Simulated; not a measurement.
Harmonic frequencies (cm⁻¹) at PBE0-D4/def2-TZVP from the program: 6, 115, 140, 264, 278, 445, 567, 600, 615, 718, 772, 853, 940, 1018, 1169, 1230, 1255, 1391, 1445, 1448, 1973, 2542, 2615, 3058, 3138, 3158, 3594.

Each molecule was computed in one conformer, which needn't be the lowest.

Task: Which molecule is it?
A. `[CH3][GaH][BH]N`
B. `C[B](N)[GaH2]`
C. `B[NH][GaH][CH3]`
D. `CBCS`

Result: C.

Wall times of runs on species here: PBE0-D4/def2-TZVP vibrational analysis (4 runs), 97 s to 5.3 min each. They ran on 2 to 4 threads of various AMD EPYC, Arm Neoverse and Intel Xeon processors. Shared hosts; development build.
